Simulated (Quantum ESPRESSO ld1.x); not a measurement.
Results of a calculation; reference values are marked as such.
Problem. These are the eigenvalues of the occupied orbitals of an atom or ion with whole-number occupations (hartree). Level of theory: scalar-relativistic Kohn-Sham, revPBE, spin-unpolarised, spherical densities, point nucleus (ld1.x of Quantum ESPRESSO 7.5).

1s: -5333.67
2s: -1280.78
2p: -1099.24
3s: -524.053

Which element is it, and in what charge state? The configuration may be excited.

Solution. Z = 98, californium, charge +87: Cf87+ in [Ne] 3s1. The list shows which subshells hold electrons but not how many an open one holds; the 1s level, -5333.7 hartree, gives Z - s = 103.3 by -(Z - s)^2/2, which with screening and relativity narrows Z to a few neighbours, and the depths of the outer levels then fix element, charge and occupations together.

The run behind this took 0.86 s of wall time on one thread of Intel Xeon at 2.6 GHz. The host was shared with other jobs.
